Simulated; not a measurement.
Input:

Input:
```yaml
crystal:
  periodic: [false, false, false]
  atoms:
    - {symbol: Zn, position_ang: [-0.00000000, -0.00000000, -1.53611285]}
    - {symbol: I, position_ang: [0.00000000, 0.00000000, 0.86949784]}
basis:
  gaussian:
    orbitals: def2-TZVP
hamiltonian:
  xc: {name: HF}
total_charge: 1
relax: {f_tol: 0.003, max_steps: 100}
```

Problem. Predict the final energy.

Solution. -2074.22216 Eh (HF/def2-TZVP). The basis has 98 functions.
